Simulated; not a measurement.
Results of a calculation; reference values are marked as such.
Question: Coulomb parameter of the 5f shell of the fermium ion Fm2+ in the model configuration [Rn] 5f11 7s1, as a second difference U = [E(n + 0.5) + E(n - 0.5) - 2 E(n)] / (0.5)^2 with all orbitals relaxed. "Bare": the charge of the atom changes with n. "Screened": the 7s shell takes up the change at fixed total charge, which measures U(5f,5f) + U(7s,7s) - 2 U(5f,7s). Code: a radial shooting solver on a logarithmic mesh with Libxc functionals. Model: scalar-relativistic Kohn-Sham, PBEsol, spin-unpolarised, spherical densities, finite nucleus; Fermi nuclear charge, rms radius 5.89 fm (estimated from 0.836 A^(1/3) + 0.57 fm). Estimate both.

Answer: U(bare) = 15.043 eV, U(screened by 7s) = 4.571 eV, against the Slater integral F0(5f,5f) = 23.280 eV with frozen orbitals.

Time and hardware: 5 timed runs behind this needed 0.13 to 0.14 s of wall time each (median 0.13 s), on one thread (processor not recorded).
